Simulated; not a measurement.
`O[CH2][Al]([F])[Cl]` + `C[SiH2]SCF` → `[CH3][Al]([F])[CH2]O` + `FCS[SiH2]Cl`  (redistribution)

Computed with an electronic-structure code on PBE0-D4/def2-TZVP structures; ΔE is electronic, products minus reactants. CBS: MP2 limit from def2 TZ/QZ plus the TZ coupled-cluster correction, frozen cores. Functionals use def2-TZVPP. B3LYP here is the variant with VWN-RPA as its local correlation; programs differ in this. Each species was taken in one conformer, which may not be the lowest.

`O[CH2][Al]([F])[Cl]`:

```xyz
8

O    -0.056   -0.899   -1.417
C     0.085    0.361   -0.773
Al   -0.233    0.266    1.159
F    -0.643    1.564    2.078
Cl    0.009   -1.582    2.105
H     0.441   -1.561   -0.931
H     1.057    0.825   -0.999
H    -0.661    1.026   -1.221
```

`C[SiH2]SCF`:

Z-matrix (Å, degrees):
```
C
Si 1 1.862
H 1 1.092 2 110.5
H 1 1.093 2 110.5 3 -120.2
H 1 1.092 2 110.3 3 119.6
S 2 2.147 1 113.0 3 -59.5
H 2 1.485 1 111.5 3 57.7
H 2 1.490 1 110.5 3 -179.8
C 6 1.799 2 99.4 1 -73.5
F 9 1.378 6 112.8 2 73.1
H 9 1.091 6 106.8 2 -168.0
H 9 1.092 6 110.6 2 -47.8
```

`[CH3][Al]([F])[CH2]O`:

```xyz
11

C     0.651   -0.461    1.634
Al    0.871    0.207   -0.176
F     2.385    0.613   -0.713
C    -0.631    0.427   -1.434
O    -1.904    0.356   -0.778
H     0.386   -1.524    1.633
H    -0.158    0.063    2.152
H     1.563   -0.352    2.225
H    -0.578    1.431   -1.869
H    -0.590   -0.250   -2.300
H    -1.994   -0.509   -0.374
```

`FCS[SiH2]Cl`:

```xyz
9

F    -0.723   -1.211   -1.599
C     0.468   -0.586   -1.334
S     0.241    1.109   -0.749
Si   -0.491    0.729    1.208
Cl    0.867   -0.354    2.309
H     1.041   -0.513   -2.260
H     1.013   -1.174   -0.594
H    -0.675    2.060    1.824
H    -1.741   -0.059    1.197
```

```csv
level,ΔE (kJ/mol)
B3LYP-D4,70.2
B2PLYP,71.0
r2SCAN,72.0
B3LYP,69.2
MP2/def2-TZVPP,72.7
CCSD/def2-TZVPP,73.8
CCSD(T)/def2-TZVPP,73.1
SCS-MP2/def2-QZVPP,71.6
```

**Question.** What does CCSD(T)/CBS give? (Best estimate.)

**Answer.** The program gave: +71.4 kJ/mol. The listed levels differ from it by -1.2, -0.4, 0.6, -2.2, 1.3, 2.4, 1.7, 0.2 kJ/mol.

Largest T1 diagnostic among the species: 0.011.

From PBE to PBE0 (25 % exact exchange), in def2-TZVPP and without D4, ΔE moves by +3.0 kJ/mol. In def2-TZVPP, CCSD(T) changes the Hartree–Fock value by −4.3 kJ/mol (the triples alone add −0.7 kJ/mol) and MP2 changes it by −4.7 kJ/mol.

CCSD(T)/CBS has its own doubt, a few kJ/mol and more with outer-core shells, so smaller differences from it don't rank the levels.

Wall-clock times of runs on species here (8 to 12 atoms): PBE0-D4/def2-TZVPP single point (4 runs), 2.5 to 4.7 s each on 2 to 4 threads; B3LYP-D4/def2-TZVPP single point (4 runs), 3.9 to 7.5 s each on 2 to 4 threads; MP2/def2-QZVPP single point (4 runs), 18 to 27 s each on 2 to 4 threads; PBE0-D4/def2-TZVP relaxation (4 runs), 38 s to 2.2 min each on 2 to 4 threads; CCSD(T)/def2-TZVPP single point (4 runs), 2.2 to 3.3 min each on 2 to 4 threads; PBE0-D4/def2-TZVP vibrational analysis, 2.9 min on 2 threads. They ran on Arm Neoverse V1 or Arm Neoverse V2. The hosts were shared, so the times are rough. The program was a development build.
